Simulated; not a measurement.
C2H6FNSi, SMILES `N/C=C(\F)[SiH3]`. The species carries charge 0 and has multiplicity 1.

```json
{"atom": "N1", "x (Å)": "-1.606", "y (Å)": "-0.874", "z (Å)": "-1.264"}
{"atom": "C2", "x (Å)": "-0.917", "y (Å)": "-0.291", "z (Å)": "-0.234"}
{"atom": "C3", "x (Å)": "0.398", "y (Å)": "-0.041", "z (Å)": "-0.227"}
{"atom": "F4", "x (Å)": "1.084", "y (Å)": "-0.338", "z (Å)": "-1.376"}
{"atom": "Si5", "x (Å)": "1.373", "y (Å)": "0.653", "z (Å)": "1.183"}
{"atom": "H6", "x (Å)": "-1.131", "y (Å)": "-0.903", "z (Å)": "-2.152"}
{"atom": "H7", "x (Å)": "-2.589", "y (Å)": "-0.679", "z (Å)": "-1.325"}
{"atom": "H8", "x (Å)": "-1.486", "y (Å)": "-0.066", "z (Å)": "0.660"}
{"atom": "H9", "x (Å)": "0.406", "y (Å)": "0.904", "z (Å)": "2.284"}
{"atom": "H10", "x (Å)": "2.425", "y (Å)": "-0.291", "z (Å)": "1.646"}
{"atom": "H11", "x (Å)": "2.044", "y (Å)": "1.926", "z (Å)": "0.804"}
```

(1) What are the harmonic wavenumbers in cm⁻¹ at PBE0-D4/def2-TZVP (finite differences of forces, unscaled)? (An estimate is asked.)

(2) Is this a minimum?

(3) Give the ideal-gas thermochemistry at 298.15 K and 1 bar (rigid rotor, harmonic oscillator; point group C1, symmetry number 1).

## Answers

(1) The calculation gave: 137, 180, 187, 265, 364, 447, 491, 588, 650, 676, 774, 897, 920, 921, 963, 1086, 1181, 1265, 1336, 1641, 1736, 2216, 2220, 2230, 3218, 3607, 3720.

(2) Yes, all 27 modes are real.

(3) Zero-point energy 202.9 kJ/mol; H(298) − E = 223.1 kJ/mol; entropy 334.1 J/(mol·K), of which translation 165.1, rotation 111.5, vibration 57.5; G(298) − E = 123.5 kJ/mol.

Wall times of runs on this molecule (11 atoms): PBE0-D4/def2-TZVP relaxation, 32 s; PBE0-D4/def2-TZVP vibrational analysis, 1.9 min. They ran on 4 threads of Arm Neoverse V2. The hosts were shared, and the program was a development build.
